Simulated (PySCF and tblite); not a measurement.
Results of a calculation; reference values are marked as such.
C6H5ClO, numbered as in [CH2:1]=[C:2]1[CH:3]=[C:4]([OH:5])[C:6]([Cl:7])=[CH:8]1.

Search: ETKDG and KDG, MMFF94s, GFN2-xTB, 60 starts; geometries at GFN2-xTB. Energies: PBE0-D3(BJ)/def2-SVP (IEF-PCM, benzene), with GFN2-xTB thermal terms (modes under about 100 cm⁻¹ blended into free rotors). Symmetry numbers and mirror images are counted. Conformers within 2.5 kcal/mol (GFN2-xTB free energy) were kept, 4 at most. GIAO shieldings: KT3/pcSseg-1 (IEF-PCM, benzene). Shifts are against TMS (¹H), TMS (¹³C) at the same level; of two unlike H on one atom, a is the less shielded. (PySCF 2.14, tblite 0.8.)

Q: Predict the averaged NMR shifts at 298.15 K.

A: ¹H: 6.04 (H8, 1H), 5.75 (H1a, 1H), 5.70 (H1b, 1H), 5.29 (H3, 1H) ppm. ¹³C: 151.4 (C4), 140.5 (C2), 130.4 (C6), 117.4 (C1), 115.7 (C8), 87.9 (C3) ppm.

Q: How do the conformers differ?

A: Torsions listed: C3–C4–O5–H5. The 5-ring runs over atoms 2–3–4–6–8.
```json
{"conformer": "1", "shape": "5-ring flat; 180°", "weight %": "89.5"}
{"conformer": "2", "shape": "5-ring flat; 0°", "weight %": "10.5"}
```

```json
{"signal": "H1a", "1": "5.77", "2": "5.61", "average": "5.75"}
{"signal": "H1b", "1": "5.71", "2": "5.56", "average": "5.70"}
{"signal": "H3", "1": "5.30", "2": "5.19", "average": "5.29"}
{"signal": "H8", "1": "6.04", "2": "6.01", "average": "6.04"}
{"signal": "C1", "1": "117.6", "2": "115.6", "average": "117.4"}
{"signal": "C2", "1": "140.5", "2": "140.3", "average": "140.5"}
{"signal": "C3", "1": "87.7", "2": "89.9", "average": "87.9"}
{"signal": "C4", "1": "151.0", "2": "154.1", "average": "151.4"}
{"signal": "C6", "1": "130.4", "2": "131.0", "average": "130.4"}
{"signal": "C8", "1": "115.6", "2": "117.2", "average": "115.7"}
```

H on N, O and S are left out: they exchange, and hydrogen bonds move them by several ppm. Shifts are unscaled: against experiment ¹³C can be off by 15 ppm or more and ¹H by 0.8 ppm.

The calculation behind this (13 atoms in its input) needed 42 s of wall time on one thread of Arm Neoverse V2. The host was shared, so the time is rough.
